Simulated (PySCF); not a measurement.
Shifts of the heteroatoms

Atoms are numbered as in `[CH2:1]=[C:2]1[O:3][Si@@H:4]([C:5]#[N:6])[CH:7]=[CH:8][C@@H:9]1[OH:10]` (H(Xn): hydrogen on atom n). Ha(C1) is cis to O3; Hb(C1) is trans to O3.

PySCF 2.14.0 with density-fitted response routines calculation with shieldings: GIAO PBE0/pcSseg-1 and GFN2-xTB structure; relativity neglected, single conformer, in vacuum.

(1) Where does ²⁹Si resonate?

(2) Predict the ¹⁵N NMR data.

(3) Where does ¹⁷O resonate?

Results:

(1) 
```json
{"atoms": "Si4", "environment": "silicon bonded to 2 C, O, H, in a 6-membered ring", "σ (ppm)": "403.0", "δ (ppm)": "-51.3"}
```

Shieldings were converted by a linear fit to measured shifts: ²⁹Si (scatter 8.9 ppm rms, 25.8 ppm with the 6 outliers that the fit left out vs TMS, solution or neat liquid). A few per cent of atoms miss by over 2 rms, more outside the fitted compound classes.

On a 600 MHz spectrometer ²⁹Si resonates near 119.2 MHz, so 1 ppm is 119.2 Hz.

(2) 
| atoms | environment | σ (ppm) | δ (ppm) |
| --- | --- | --- | --- |
| N6 | nitrile nitrogen | -89.0 | -66.1 |

Shieldings were converted by a linear fit to measured shifts: ¹⁵N: δ = -148.07 − 0.921σ (rms 6.3 ppm, 71 shifts vs CH3NO2, solution or neat liquid). Occasional misses reach two or three times the rms, and more in compound classes unlike the fitted ones.

On a 500 MHz spectrometer ¹⁵N resonates near 50.7 MHz, so 1 ppm is 50.7 Hz.

(3) 
```
atoms                                   environment  σ (ppm)  δ (ppm)
   O3  oxygen bonded to C, Si, in a 6-membered ring    243.3     45.0
  O10                                alcohol oxygen    258.0     31.7
```

Shieldings were converted by a linear fit to measured shifts: ¹⁷O: δ = 266.70 − 0.911σ (rms 10.7 ppm, 155 shifts, 12.2 ppm with the 3 outliers that the fit left out vs liquid water, solution or neat liquid). A few per cent of atoms miss by over 2 rms, more outside the fitted compound classes.

On a 400 MHz spectrometer ¹⁷O resonates near 54.2 MHz, so 1 ppm is 54.2 Hz.

The PBE0/pcSseg-1 NMR shielding run behind this (17 atoms in its input) took 28 s (wall time) on one thread of Intel Xeon 6975P-C, with a peak memory of 1 GiB. The host was shared with other jobs.
